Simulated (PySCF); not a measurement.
Isomers of C7H12O2. Method used: PBE0-D3(BJ)/def2-SVP geometry optimisation, gas phase in PySCF 2.14.0. One conformer each; no zero-point energy, no entropy. No frequencies were run at this level. Point groups hold within 0.08 Å.

Task: Order them by energy at this level, lowest first, and give relative energies in kcal/mol.
A. `[CH3:1][CH:2]([CH3:3])[C@H:4]([CH3:5])[C:6](=[O:7])[CH:8]=[O:9]` with C1–C2–C4–C5 -52°, C2–C4–C6–O7 31°, C4–C6–C8–O9 5°
B. `[CH2:1]=[C:2]([CH3:3])[C:4](=[O:5])[O:6][CH:7]([CH3:8])[CH3:9]` with C1–C2–C4–O5 1°, C2–C4–O6–C7 180°, C4–O6–C7–C8 -82°
C. `[CH3:1]/[CH:2]=[C:3](\[CH3:4])[C:5](=[O:6])[O:7][CH2:8][CH3:9]` with C2–C3–C5–O6 0°, C3–C5–O7–C8 180°, C5–O7–C8–C9 83° (ethyl tiglate)
D. `[CH3:1][C:2](=[O:3])[O:4][CH2:5][CH:6]=[C:7]([CH3:8])[CH3:9]` with C1–C2–O4–C5 180°, C2–O4–C5–C6 -80°, O4–C5–C6–C7 -111°
E. `[CH3:1][CH2:2][C@H:3]1[CH2:4][CH2:5][CH2:6][O:7][C:8]1=[O:9]` with C1–C2–C3–C4 62°, C2–C3–C4–C5 171°, C3–C4–C5–C6 -59°, C4–C5–C6–O7 53°, C5–C6–O7–C8 -32°
F. `[CH3:1][CH2:2]/[C:3]([CH3:4])=[C:5](\[CH3:6])[O:7][CH:8]=[O:9]` with C1–C2–C3–C4 82°, C3–C5–O7–C8 114°, C5–O7–C8–O9 -2°

Result: E (0.0), C (11.7), B (12.2), D (16.0), F (19.8), A (24.6).

As drawn, the lowest has a C(=O)–O unit, which the highest lacks. Neighbours under 2.5 kcal/mol apart (C/C=C(\C)C(=O)OCC and C=C(C)C(=O)OC(C)C) can change places with a better method, another conformer or zero-point energy.

```json
{"SMILES": "CC[C@H]1CCCOC1=O", "E (Eh)": "-423.65681", "E rel (kcal/mol)": "0.0", "dipole (D)": "4.40", "point group": "C1", "A, B, C (MHz)": "2452, 1348, 920.1"}
{"SMILES": "C/C=C(\\C)C(=O)OCC", "E (Eh)": "-423.63816", "E rel (kcal/mol)": "11.7", "dipole (D)": "1.62", "point group": "C1", "A, B, C (MHz)": "3721, 844.1, 739.5"}
{"SMILES": "C=C(C)C(=O)OC(C)C", "E (Eh)": "-423.63733", "E rel (kcal/mol)": "12.2", "dipole (D)": "1.89", "point group": "C1", "A, B, C (MHz)": "2976, 1001, 841.3"}
{"SMILES": "CC(=O)OCC=C(C)C", "E (Eh)": "-423.63125", "E rel (kcal/mol)": "16.0", "dipole (D)": "2.14", "point group": "C1", "A, B, C (MHz)": "3522, 726.5, 680.7"}
{"SMILES": "CC/C(C)=C(\\C)OC=O", "E (Eh)": "-423.62521", "E rel (kcal/mol)": "19.8", "dipole (D)": "1.87", "point group": "C1", "A, B, C (MHz)": "2977, 978.8, 841.1"}
{"SMILES": "CC(C)[C@H](C)C(=O)C=O", "E (Eh)": "-423.61767", "E rel (kcal/mol)": "24.6", "dipole (D)": "1.16", "point group": "C1", "A, B, C (MHz)": "2381, 1086, 965.3"}
```

Time and hardware: 6 timed runs behind this (PBE0-D3(BJ)/def2-SVP geometry optimisation; inputs of 21 atoms) took 1.8 to 10 min of wall time each (median 3.3 min), on one thread of various Intel Xeon processors (where recorded). Some hosts were shared with other jobs.
